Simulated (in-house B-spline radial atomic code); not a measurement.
Whole-atom quantities along the 86-electron series, configuration [Xe] 4f14 5d10 5f6 6s2. Breit and QED terms are first order and not part of the total energy; the density at the nucleus is averaged over the nuclear charge. Computed with a radial B-spline atomic code at the basis-set limit: Dirac-Hartree-Fock, average of the configuration, finite nuclei.

For ions that NIST doesn't list, the configuration is carried over from the isoelectronic series.

| ion | Z | E/Z² (Eh) | Σ<r²> (bohr²) | n(0)/Z³ (bohr⁻³) | Lamb diamagnetic shielding (ppm) | repulsion over attraction | Breit energy (eV) | vacuum polarisation (eV) | Dirac less non-relativistic energy (Eh) |
| --- | --- | --- | --- | --- | --- | --- | --- | --- | --- |
| Md15+ | 101 | -3.5022 | 19.867 | 11.042 | 16469.7 | 0.12444 | 1404.48 | -384.89 | -3762.64 |
| No16+ | 102 | ? | ? | ? | ? | ? | ? | ? | ? |
| Lr17+ | 103 | -3.5457 | 18.028 | 12.266 | 17098.2 | 0.12168 | 1512.54 | -437.42 | -4150.08 |
| Rf18+ | 104 | -3.5677 | 17.215 | 12.974 | 17423.3 | 0.12028 | 1569.27 | -466.61 | -4357.3 |
| Db19+ | 105 | -3.5898 | 16.462 | 13.731 | 17756 | 0.11888 | 1627.86 | -497.89 | -4573.93 |
| Sg20+ | 106 | ? | ? | ? | ? | ? | ? | ? | ? |
| Bh21+ | 107 | -3.6349 | 15.11 | 15.413 | 18446 | 0.11604 | 1750.93 | -567.37 | -5037.18 |
| Hs22+ | 108 | -3.6578 | 14.5 | 16.377 | 18804.7 | 0.1146 | 1815.62 | -606.12 | -5285.03 |
| Mt23+ | 109 | -3.6809 | 13.929 | 17.266 | 19170.8 | 0.11317 | 1882.33 | -646.92 | -5542.89 |
| Ds24+ | 110 | -3.7043 | 13.393 | 18.267 | 19547.5 | 0.11173 | 1951.36 | -690.96 | -5812.9 |
| Rg25+ | 111 | -3.728 | 12.889 | 19.43 | 19936.2 | 0.11028 | 2022.88 | -738.82 | -6096.14 |
| Cn26+ | 112 | -3.7521 | 12.413 | 20.621 | 20335.4 | 0.10882 | 2096.81 | -789.94 | -6391.86 |
| Fl28+ | 114 | -3.8012 | 11.541 | 23.298 | 21170.9 | 0.10588 | 2252.65 | -904.27 | -7025.1 |
| Mc29+ | 115 | -3.8264 | 11.139 | 24.853 | 21609.7 | 0.10439 | 2334.88 | -968.58 | -7364.61 |
| Lv30+ | 116 | -3.852 | 10.758 | 26.449 | 22061.8 | 0.10289 | 2420.01 | -1037.35 | -7719.22 |
| Ts31+ | 117 | ? | ? | ? | ? | ? | ? | ? | ? |
| Og32+ | 118 | -3.9046 | 10.054 | 30.147 | 23015.6 | 0.099874 | 2600.13 | -1192.59 | -8480.65 |

Q: Fill in the row of No16+.

A: E/Z² (Eh): -3.5239; Σ<r²> (bohr²): 18.909; n(0)/Z³ (bohr⁻³): 11.664; Lamb diamagnetic shielding (ppm): 16781; repulsion over attraction: 0.12306; Breit energy (eV): 1457.68; vacuum polarisation (eV): -410.4; Dirac less non-relativistic energy (Eh): -3952.32.

Q: Fill in the row of Sg20+.

A: E/Z² (Eh): -3.6123; Σ<r²> (bohr²): 15.762; n(0)/Z³ (bohr⁻³): 14.543; Lamb diamagnetic shielding (ppm): 18096.8; repulsion over attraction: 0.11746; Breit energy (eV): 1688.39; vacuum polarisation (eV): -531.42; Dirac less non-relativistic energy (Eh): -4800.4.

Q: Fill in the row of Ts31+.

A: E/Z² (Eh): -3.8781; Σ<r²> (bohr²): 10.397; n(0)/Z³ (bohr⁻³): 28.227; Lamb diamagnetic shielding (ppm): 22530.4; repulsion over attraction: 0.10139; Breit energy (eV): 2508.4; vacuum polarisation (eV): -1111.98; Dirac less non-relativistic energy (Eh): -8091.12.

Q: With what power of Z does the column «vacuum polarisation (eV)» change over this range?

A: A fit of the logarithm of its size against log Z from Z = 101 to 118 has slope 7.27.

Timing: 34 timed runs behind this took 0.07 to 1.7 s of wall time each (median 0.59 s), on one thread (processor not recorded).
